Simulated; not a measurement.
Reactions of Cl₃H₃O₄SiSn, SMILES `O[Si](O)(O)[O][Sn]([Cl])([Cl])[Cl]`.

Calculated with an electronic-structure code (gas phase, PBE0-D4/def2-TZVP geometries, no zero-point term in ΔE). CBS: MP2 limit from def2 TZ/QZ plus the TZ coupled-cluster correction, frozen cores. This one scheme is used for every species. def2 core potentials past Kr. For Ga, Sn outer-core shells are correlated without core-valence functions, which leaves a few kJ/mol of doubt a bond. Scalar relativity is left out up to krypton. Each species was taken in one conformer, which may not be the lowest. Close contacts that the SMILES don't draw, and that count in the energies: Ga···O 2.20 Å in `O[Si](O)(O)[O][GaH2]`.

| reaction | CCSD(T)/CBS(def2) (kJ/mol) |
| --- | --- |
| `O[Si](O)(O)[O][Sn]([Cl])([Cl])[Cl]` + `[F][GaH2]` → `[F][Sn]([Cl])([Cl])[Cl]` + `O[Si](O)(O)[O][GaH2]` | 1 |
| `O[Si](O)(O)[O][Sn]([Cl])([Cl])[Cl]` + `CC(C)N` → `CC(C)[NH][Sn]([Cl])([Cl])[Cl]` + `O[Si](O)(O)O` | ? |
| `O[Si](O)(O)[O][Sn]([Cl])([Cl])[Cl]` + NH₃ → `[NH2][Sn]([Cl])([Cl])[Cl]` + `O[Si](O)(O)O` | ? |
| `O[Si](O)(O)[O][Sn]([Cl])([Cl])[Cl]` + `C[SiH3]` → `[SiH3][Sn]([Cl])([Cl])[Cl]` + `CO[Si](O)(O)O` | 103 |
| `O[Si](O)(O)[O][Sn]([Cl])([Cl])[Cl]` + `[F][Al]([SH])[Cl]` → `[SH][Sn]([Cl])([Cl])[Cl]` + `O[Si](O)(O)[O][Al]([F])[Cl]` | -63 |
| `O[Si](O)(O)[O][Sn]([Cl])([Cl])[Cl]` + SiH₄ → `[SiH3][Sn]([Cl])([Cl])[Cl]` + `O[Si](O)(O)O` | ? |
| `O[Si](O)(O)[O][Sn]([Cl])([Cl])[Cl]` + `O[Si](O)(O)[O][GaH2]` → `O[Si](O)(O)[O][Sn]([Cl])([Cl])[O][Si](O)(O)O` + `[Cl][GaH2]` | -5 |
| `O[Si](O)(O)[O][Sn]([Cl])([Cl])[Cl]` + `CNC(C)C` → `CC(C)[NH][Sn]([Cl])([Cl])[Cl]` + `CO[Si](O)(O)O` | 56 |
| `O[Si](O)(O)[O][Sn]([Cl])([Cl])[Cl]` + `BN(C)CC` → `CC[N](C)[Sn]([Cl])([Cl])[Cl]` + `BO[Si](O)(O)O` | 54 |

Question: Fill in the missing values. (Estimate.)

Answer: Computed: `O[Si](O)(O)[O][Sn]([Cl])([Cl])[Cl]` + `CC(C)N` → `CC(C)[NH][Sn]([Cl])([Cl])[Cl]` + `O[Si](O)(O)O`: +24.1 kJ/mol; `O[Si](O)(O)[O][Sn]([Cl])([Cl])[Cl]` + NH₃ → `[NH2][Sn]([Cl])([Cl])[Cl]` + `O[Si](O)(O)O`: +36.8 kJ/mol; `O[Si](O)(O)[O][Sn]([Cl])([Cl])[Cl]` + SiH₄ → `[SiH3][Sn]([Cl])([Cl])[Cl]` + `O[Si](O)(O)O`: -2.9 kJ/mol.

Largest T1 diagnostic: 0.014, for `[F][GaH2]`.

Wall times of runs on species here (4 to 19 atoms): PBE0-D4/def2-TZVP relaxation (22 runs), 2 to 91 s each on 2 to 11 threads, plus one NVIDIA H100 GPU for 6 of the runs; PBE0-D4/def2-TZVP vibrational analysis (21 runs), 6 s to 17 min each on 2 to 5 threads, plus one NVIDIA H100 GPU for 5 of the runs. They ran on various AMD EPYC, Arm Neoverse and Intel Xeon processors (where recorded). Some hosts and some GPUs were shared, so the times are rough. The program was a development build.
